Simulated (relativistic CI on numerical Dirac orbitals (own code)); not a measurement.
# Energy levels of Cf LXXXII

Calculated at this level of theory: Dirac-Coulomb-Breit CI, KLI orbitals optimised for each configuration, a model potential for QED, unscaled Slater integrals (own radial code, finite nucleus).

Configuration list (outside the closed core [Ne]): 3s2.3p5, 3s2.3p4.3d, 3s.3p6, 3s.3p5.3d, 3s.3p4.3d2, 3p6.3d, 3s2.3p3.3d.4p, 3s2.3p4.4s, 3s.3p4.3d.4s, 3s2.3p4.4p, 3p6.4s, 3s2.3p4.4d, 3p6.4p, 3s2.3p4.4f, 3s.3p5.4s, 3s.3p5.4p, 3p5.3d.4p, 3s.3p5.4d, 3s.3p5.4f, 3s2.3p4.5s, 3s2.3p3.4s.4p, 3s2.3p4.5p, 3s2.3p4.5d, 3s2.3p4.5f, 3s2.3p4.5g, 3s.3p4.4s2, 3s.3p5.5s, 3s2.3p4.6s, 3s2.3p3.3d2, 3s2.3p2.3d3, 3s.3p3.3d3, 3s2.3p2.3d2.4s, 3s2.3p2.3d2.4p, 3s2.3p2.3d2.4d, 3p5.3d2, 3p4.3d3, 3p4.3d2.4s, 3p4.3d2.4p, 3p4.3d2.4d, 3s2.3p3.3d.4s, 3s.3p3.3d2.4s, 3s2.3p2.3d.4s2, 3s2.3p2.3d.4s.4p, 3s2.3p2.3d.4s.4d, 3p5.3d.4s, 3p4.3d.4s2, 3p4.3d.4s.4p, 3p4.3d.4s.4d, 3s2.3p3.4s2, 3s.3p3.3d.4s2, 3s2.3p2.4s2.4p, 3s2.3p2.4s2.4d, 3s2.3p3.4p2, 3s2.3p2.3d.4p2, 3s.3p3.3d.4p2, 3s2.3p2.4s.4p2, 3s2.3p2.4p3, 3s2.3p2.4p2.4d. Double excitations out of closed p, d and f shells are left out; levels of such configurations are missing from the list, as are those of other unlisted configurations, and high levels can miss mixing partners. These lack a partner that the ground configuration has and come out too high: 3s2.3p4.4f, 3s.3p5.4p, 3s.3p5.4d, 3s.3p5.4f, 3s2.3p4.5s.

The lowest level is 3s2.3p5 2P°_3/2, with 100 % of that term; Hund's rules for 3s2.3p5 give 2P° with J = 3/2, in agreement.

```
No.  Configuration  Term     J  E (10³ cm⁻¹)    %  Landé g  Lifetime (s)         jj configuration (%)
  1        3s2.3p5   2P°   3/2           0.0  100    1.308                              3p3/2^3 (100)
  2     3s2.3p4.3d    2D   3/2        2747.6   34    1.159      1.66e-10          3p3/2^2 3d3/2 (100)
  3     3s2.3p4.3d    4D   5/2        2828.8   32    1.132      6.05e-11           3p3/2^2 3d3/2 (99)
  4     3s2.3p4.3d    4P   1/2        2838.1   53    1.786      1.99e-11          3p3/2^2 3d3/2 (100)
  5     3s2.3p4.3d    2F   7/2        2843.7   38    1.083      2.43e-02          3p3/2^2 3d3/2 (100)
  6     3s2.3p4.3d    2D   3/2        3086.9   65    0.815      1.15e-10           3p3/2^2 3d3/2 (99)
  7     3s2.3p4.3d    2F   7/2        5096.4   49    1.232      7.81e-09          3p3/2^2 3d5/2 (100)
  8     3s2.3p4.3d    4F   9/2        5112.1   67    1.237      8.01e-09          3p3/2^2 3d5/2 (100)
  9     3s2.3p4.3d    2P   1/2        5228.1   63    1.068      1.76e-12           3p3/2^2 3d5/2 (99)
 10     3s2.3p4.3d    2D   5/2        5459.4   56    1.191      6.57e-10          3p3/2^2 3d5/2 (100)
 11     3s2.3p4.3d    2P   3/2        5538.7   45    1.193      4.55e-13           3p3/2^2 3d5/2 (99)
 12     3s2.3p4.3d    2D   5/2        5584.4   63    1.190      3.25e-13           3p3/2^2 3d5/2 (99)
 13    3s2.3p3.3d2   4F°   3/2        5669.3   27    0.885      2.73e-11          3p3/2 3d3/2^2 (100)
 14    3s2.3p3.3d2   2F°   5/2        5748.0   24    0.966      1.87e-11           3p3/2 3d3/2^2 (99)
 15    3s2.3p3.3d2   2G°   7/2        5753.9   27    1.012      4.01e-11           3p3/2 3d3/2^2 (99)
 16    3s2.3p3.3d2   4D°   1/2        5755.6   48    0.214      1.14e-11          3p3/2 3d3/2^2 (100)
 17    3s2.3p3.3d2   2P°   3/2        6062.3   23    1.322      2.00e-11           3p3/2 3d3/2^2 (99)
 18    3s2.3p3.3d2   4G°   9/2        7975.9   33    1.155      4.37e-11      3p3/2 3d3/2 3d5/2 (100)
 19    3s2.3p3.3d2   2F°   7/2        8036.9   22    1.192      5.35e-12      3p3/2 3d3/2 3d5/2 (100)
 20    3s2.3p3.3d2   4D°   3/2        8172.7   34    1.072      9.93e-13       3p3/2 3d3/2 3d5/2 (99)
 21    3s2.3p3.3d2   2F°   5/2        8176.0   24    1.134      1.05e-12      3p3/2 3d3/2 3d5/2 (100)
 22    3s2.3p3.3d2   4P°   1/2        8178.1   41    1.594      1.08e-12      3p3/2 3d3/2 3d5/2 (100)
 23    3s2.3p3.3d2   2H°  11/2        8181.1   42    1.117      9.17e-11       3p3/2 3d3/2 3d5/2 (99)
 24    3s2.3p3.3d2   4D°   5/2        8184.6   27    1.338      3.41e-12      3p3/2 3d3/2 3d5/2 (100)
 25    3s2.3p3.3d2   2F°   7/2        8244.5   31    1.082      1.20e-12      3p3/2 3d3/2 3d5/2 (100)
 26    3s2.3p3.3d2   2G°   7/2        8384.4   24    1.102      4.06e-13       3p3/2 3d3/2 3d5/2 (99)
 27    3s2.3p3.3d2   2D°   5/2        8387.6   26    1.169      4.27e-13       3p3/2 3d3/2 3d5/2 (99)
 28    3s2.3p3.3d2   2P°   3/2        8434.1   23    1.305      4.00e-13       3p3/2 3d3/2 3d5/2 (99)
 29    3s2.3p3.3d2   2G°   9/2        8449.8   39    1.065      3.68e-13      3p3/2 3d3/2 3d5/2 (100)
 30    3s2.3p3.3d2   2D°   3/2        8539.5   26    1.055      5.33e-13       3p3/2 3d3/2 3d5/2 (99)
 31    3s2.3p3.3d2   2F°   5/2        8607.3   47    0.926      5.29e-13      3p3/2 3d3/2 3d5/2 (100)
 32    3s2.3p3.3d2   2P°   1/2        8642.9   49    0.661      5.34e-13       3p3/2 3d3/2 3d5/2 (99)
 33    3s2.3p2.3d3    4F   3/2        8785.0   33    0.747      8.28e-12        3p1/2^2 3d3/2^3 (100)
 34    3s2.3p3.3d2   4G°  11/2       10458.3   44    1.203      1.14e-12           3p3/2 3d5/2^2 (99)
 35    3s2.3p3.3d2   2D°   5/2       10572.2   31    1.202      7.82e-13           3p3/2 3d5/2^2 (99)
 36    3s2.3p3.3d2   2F°   7/2       10605.0   31    1.219      9.03e-13           3p3/2 3d5/2^2 (99)
 37    3s2.3p3.3d2   4F°   9/2       10642.1   42    1.200      3.81e-13          3p3/2 3d5/2^2 (100)
 38    3s2.3p3.3d2   2P°   1/2       10799.8   48    0.978      3.18e-13           3p3/2 3d5/2^2 (99)
 39    3s2.3p3.3d2   2F°   7/2       10974.0   34    1.171      2.27e-13           3p3/2 3d5/2^2 (99)
 40    3s2.3p3.3d2   2D°   5/2       11011.3   31    1.148      3.42e-13           3p3/2 3d5/2^2 (99)
 41    3s2.3p3.3d2   2P°   3/2       11017.9   33    1.269      5.52e-13          3p3/2 3d5/2^2 (100)
 42    3s2.3p2.3d3    4F   5/2       11155.7   33    1.049      6.51e-13  3p1/2^2 3d3/2^2 3d5/2 (100)
 43    3s2.3p3.3d2   2P°   3/2       11162.8   32    1.249      1.97e-13           3p3/2 3d5/2^2 (99)
 44    3s2.3p2.3d3    4P   3/2       11228.3   19    1.133      6.16e-13  3p1/2^2 3d3/2^2 3d5/2 (100)
 45    3s2.3p2.3d3    2H   9/2       11264.4   27    1.005      5.86e-13  3p1/2^2 3d3/2^2 3d5/2 (100)
 46    3s2.3p2.3d3    2G   7/2       11281.6   26    1.013      5.87e-13   3p1/2^2 3d3/2^2 3d5/2 (99)
 47    3s2.3p2.3d3    4P   1/2       11295.8   31    1.754      5.97e-13  3p1/2^2 3d3/2^2 3d5/2 (100)
 48        3s2.3p5   2P°   1/2       11404.9   99    0.629      1.90e-11           3p1/2 3p3/2^4 (99)
 49    3s2.3p2.3d3    2D   5/2       11615.2   25    1.179      5.56e-13   3p1/2^2 3d3/2^2 3d5/2 (99)
 50    3s2.3p2.3d3    4F   7/2       13628.9   25    1.130      3.37e-13   3p1/2^2 3d3/2 3d5/2^2 (99)
 51    3s2.3p2.3d3    4F   9/2       13687.2   22    1.113      3.33e-13   3p1/2^2 3d3/2 3d5/2^2 (99)
 52    3s2.3p2.3d3    4F   3/2       13767.8   22    1.072      3.05e-13   3p1/2^2 3d3/2 3d5/2^2 (99)
 53    3s2.3p2.3d3    2H  11/2       13795.3   38    1.068      3.23e-13  3p1/2^2 3d3/2 3d5/2^2 (100)
 54    3s2.3p2.3d3    2P   1/2       13802.0   27    1.557      3.06e-13  3p1/2^2 3d3/2 3d5/2^2 (100)
 55    3s2.3p2.3d3    4P   5/2       13802.5   22    1.327      3.28e-13   3p1/2^2 3d3/2 3d5/2^2 (99)
 56         3s.3p6    2S   1/2       13843.4   57    1.590      8.96e-14                      3s (57)
 57    3s2.3p2.3d3    2F   7/2       13922.1   31    1.058      2.96e-13   3p1/2^2 3d3/2 3d5/2^2 (99)
 58    3s2.3p2.3d3    2F   5/2       13943.4   26    1.056      2.89e-13   3p1/2^2 3d3/2 3d5/2^2 (99)
 59     3s2.3p4.3d    4D   1/2       14037.3   67    0.528      3.21e-13     3p1/2 3p3/2^3 3d3/2 (85)
 60     3s2.3p4.3d    4F   3/2       14133.9   37    0.882      1.63e-11     3p1/2 3p3/2^3 3d3/2 (99)
 61     3s2.3p4.3d    4F   5/2       14206.0   51    0.963      9.23e-13    3p1/2 3p3/2^3 3d3/2 (100)
 62     3s2.3p4.3d    2G   7/2       14210.7   60    0.983      4.55e-11    3p1/2 3p3/2^3 3d3/2 (100)
 63    3s2.3p2.3d3    2D   3/2       14212.7   38    0.826      2.66e-13   3p1/2^2 3d3/2 3d5/2^2 (99)
 64     3s2.3p4.3d    2D   5/2       14596.0   41    1.100      2.93e-14     3p1/2 3p3/2^3 3d3/2 (99)
 65     3s2.3p4.3d    2P   3/2       14643.5   35    1.185      2.84e-14     3p1/2 3p3/2^3 3d3/2 (99)
 66     3s2.3p4.3d    2P   1/2       14795.7   31    1.700      1.15e-14     3p1/2 3p3/2^3 3d3/2 (73)
 67    3s2.3p2.3d3    4F   9/2       16173.8   25    1.168      2.27e-13         3p1/2^2 3d5/2^3 (99)
 68    3s2.3p2.3d3    2D   3/2       16359.4   23    1.165      2.04e-13         3p1/2^2 3d5/2^3 (99)
 69     3s2.3p4.3d    4D   7/2       16407.1   47    1.288      3.01e-11     3p1/2 3p3/2^3 3d5/2 (99)
 70      3s.3p5.3d   4P°   1/2       16415.7   75    2.299      1.14e-13        3s 3p3/2^3 3d3/2 (85)
```

Energies count from the lowest computed level; ° marks odd parity; lifetimes are radiative, by E1, M1, E2, M2, E3 decay to levels of this space only. Filled j subshells are mostly left out of the jj labels.

The mean weight of the leading LS term, summed over parents, in these 70 levels is 39 %, and that of the leading jj configuration (from the same eigenvectors) 98 %, so jj coupling describes them better and the LS labels are nominal.

At this charge energies of transitions that change n are usually good to better than 1 %, and those within a shell (Δn = 0) to a few per cent.

LS names give the leading component of a level, which can be under half, so a name can repeat, a term be missing and a line seem to break the LS rules.

Timing: the run behind this took 12 s (wall time) on one thread of Arm Neoverse V2. The host was shared with other jobs.
